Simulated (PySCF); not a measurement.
A PySCF script (with the pyscf-properties extension) for the NMR shieldings of `InChI=1S/C5H6BCl3/c1-6-4-2-3-5(7,8)9/h6H,4H2,1H3`, on a GFN2-xTB geometry:

```python
import basis_set_exchange as bse
import numpy as np
from pyscf import gto, dft
from pyscf.prop import nmr

atoms = """
C    -1.933629    0.883817    0.420793
B    -1.973973   -0.647083    0.108666
C    -0.670637   -1.487250   -0.230843
C     0.562383   -0.748374   -0.238205
C     1.569964   -0.091730   -0.231538
C     2.768057    0.682050   -0.211159
Cl    3.599116    0.612981   -1.794393
Cl    2.402065    2.398232    0.153717
Cl    3.891852    0.072748    1.042073
H    -0.958128    1.344963    0.292188
H    -2.246594    1.056644    1.451425
H    -2.651971    1.431498   -0.188461
H    -2.991565   -1.228638    0.125378
H    -0.796688   -1.963609   -1.208573
H    -0.574667   -2.308260    0.487018
"""
names = dict.fromkeys(["C", "B", "Cl", "H"], "pcSseg-1")
basis = {el: gto.basis.parse(bse.get_basis(n, elements=[el], fmt="nwchem")) for el, n in names.items()}
mol = gto.M(atom=atoms, basis=basis, charge=0, verbose=0)
mf = dft.RKS(mol, xc="PBE0")
mf.grids.level = 2
mf.grids.alignment = dft.numint.BLKSIZE   # the property module wants whole blocks of grid points
mf.conv_tol = 1e-9
mf.kernel()

calc = nmr.RKS(mf)   # GIAO
C = mf.mo_coeff
Co = C[:, mf.mo_occ > 0]
resp = mf.gen_response(singlet=True, hermi=2)
def vind(x):   # induced exchange potential for any number of trial vectors
    d = np.einsum("pi,xij,qj->xpq", C, 2 * x.reshape(-1, C.shape[1], Co.shape[1]), Co, optimize=True)
    return np.einsum("xpq,pi,qj->xij", resp(d - d.transpose(0, 2, 1)), C, Co, optimize=True).ravel()
mo1, _ = nmr.rhf.solve_mo1(calc, with_cphf=vind)
sigma = calc.kernel(mo1)
for i, s in enumerate(sigma):   # ppm
    print("%2d %-2s %9.2f" % (i, mol.atom_pure_symbol(i), np.trace(s) / 3))
```

Question: What does it print?

Answer: 
```
 0 C     171.81
 1 B      11.76
 2 C     164.27
 3 C      78.76
 4 C     100.59
 5 C      83.82
 6 Cl    386.14
 7 Cl    374.95
 8 Cl    382.91
 9 H      29.59
10 H      30.77
11 H      30.50
12 H      23.98
13 H      28.94
14 H      28.94
```

These numbers come from an equivalent density-fitted implementation of the same equations, which agrees with the script to about 0.01 ppm for H and up to a few tenths of a ppm for heavy atoms, so last digits may differ.

Size and cost of the density-fitted run: 204 basis functions, 70 s wall time on 1 thread of an Arm Neoverse N1, shared host; peak memory 0.91 GiB.
